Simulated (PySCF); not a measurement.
# Unknown compound

The spectra below were simulated for a compound C$_{6}$H$_{9}$N.

1H NMR (300 MHz, computed): δ 6.13 (m, 1H), 5.89 (m, 1H), 5.60 (m, 1H), 1.43 (s, 6H).

13C{1H} NMR (computed): δ 149.0, 127.9, 123.6, 35.6, 30.9.

No relativistic terms, one conformer, equivalent nuclei averaged, no solvent. PBE0/pcSseg-1 with gauge-including orbitals; coordinates at the GFN2-xTB level; PySCF 2.14.

Scale: 1H (σ = 31.72 ppm), 13C (σ = 186.93 ppm) vs TMS (reference shieldings calculated alike).

Choose the structure that fits.
A. C=CC(=C)/C=N\C
B. CCc1ccc[nH]1
C. C=C(C#N)C(C)C
D. C=CC/C=N/C=C
E. C=CC(C)(C)C#N
F. C=C(C)[C@H](C)C#N

Answers

E. 

- Rings plus π bonds: 3 (no ring in the answer).
- 5 carbon signals for 6 carbons: some carbons are equivalent by symmetry or fast rotation.
- Carbon types of the structure: 2 × C, 1 × CH, 1 × CH2, 2 × CH3, which accounts for all hydrogens.
- δC 149.0: alkene CH; as expected for a trigonal carbon in a double bond.
- δC 127.9: nitrile carbon; this is the usual window of a C≡N carbon, which has no attached hydrogen.
- δC 123.6: terminal =CH2 carbon; an sp2 carbon of a C=C bond.
- δC 30.9: methyl carbon; aliphatic region, no heteroatom directly attached.
- δH 6.13, 5.60: hydrogen on a terminal =CH2 carbon; olefinic region.

The others: C=CC(=C)/C=N\C would give 6 carbon signals, not 5; CCc1ccc[nH]1 would give 6 carbon signals, not 5; C=C(C)[C@H](C)C#N would give 6 carbon signals, not 5; C=C(C#N)C(C)C has carbons computed at 139.4, 136.1, 122.5, 41.2, 24.0; C=CC/C=N/C=C would give 6 carbon signals, not 5.

Shifts are as computed. Against solution values, carbons near 30 ppm lie about +3 ppm off and those near 130 ppm about +5 ppm. Of 1211 compounds with measured shifts, 218 miss one by over three times the rms of a fit or turn the order of signals round; such compounds aren't used in these exercises. Multiplicities follow the n + 1 count of equivalent neighbours, as no J values were calculated; m marks all less simple cases, F and P coupling included.

Time and hardware: 6 timed runs behind this (PBE0/pcSseg-1 NMR shielding; inputs of 16 atoms) took 17 s to 1.9 min of wall time each (median 19 s), on one thread of Intel Xeon at 2.5 GHz (where recorded). Some hosts were shared with other jobs, which can slow a run.
